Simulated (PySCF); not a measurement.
The numbers are results of M06-2X/def2-TZVP // B3LYP-D3(BJ)/def2-TZVP (PySCF), not measurements. Isolated molecules, 0 K electronic values unless said otherwise. One relaxed conformer stands for a flexible species; it need not be the lowest. Excitations are Tamm–Dancoff values on a coarser integration grid. The basis has no diffuse functions, so Rydberg states are missing or too high.

Reference species (SMILES): `S=CC1CC1` (S–C–C–C torsion 147°) (neutral, multiplicity 1).

```
Quantity                  Result
----------------------  --------
HOMO                    -7.52 eV
S1 oscillator strength     0.000
HOMO–LUMO gap            6.49 eV
T1 excitation (TDA)      2.07 eV
```

After one change: the HOMO drops by 1.11 eV; the S1 oscillator strength rises by 0.019; the HOMO–LUMO gap increases by 4.32 eV; the T1 excitation (TDA) goes up by 5.58 eV.

**Question.** What was changed between the two runs? The new species is one of these.
A) `NC1CC1`
B) `C=CC1CC1` (C–C–C–C torsion 145°)
C) `COC1CC1` (C–O–C–C torsion 83°)
D) `CSC1CC1` (C–S–C–C torsion 76°)

**Answer.** C, `COC1CC1` (C–O–C–C torsion 83°)
